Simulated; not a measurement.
Q: Valence configurations of neutral flerovium (all share [Rn]). Method: Dirac Kohn-Sham, BLYP, spin-unpolarised, spherical densities, point nucleus; open shells fill j = l - 1/2 first; computed with a radial shooting solver on a logarithmic mesh with Libxc functionals. Order these by energy: 5f13.5 6d9 7s2 7p3.5; 5f13.5 6d8 7s2 7p4.5; 5f14 6d10 7s2 7p2; 5f14 6d9 7s2 7p3; 5f14 6d9.5 7s2 7p2.5; 5f14 6d10 7s1 7p3; 5f14 6d10 7s1.5 7p2.5.

A: From the lowest, in eV above it: 5f14 6d10 7s2 7p2 0.000; 5f14 6d9.5 7s2 7p2.5 5.883; 5f14 6d10 7s1.5 7p2.5 6.116; 5f14 6d9 7s2 7p3 12.438; 5f14 6d10 7s1 7p3 12.529; 5f13.5 6d9 7s2 7p3.5 60.206; 5f13.5 6d8 7s2 7p4.5 77.159. A standard periodic table (an extrapolation for this element) lists [Rn] 5f14 6d10 7s2 7p2 as the ground configuration; this level of theory agrees among the configurations tried. The energies are those of spherical spin-averaged densities, not of single terms.

Timing: 7 timed runs behind this took 0.33 s of wall time each, on one thread (processor not recorded).
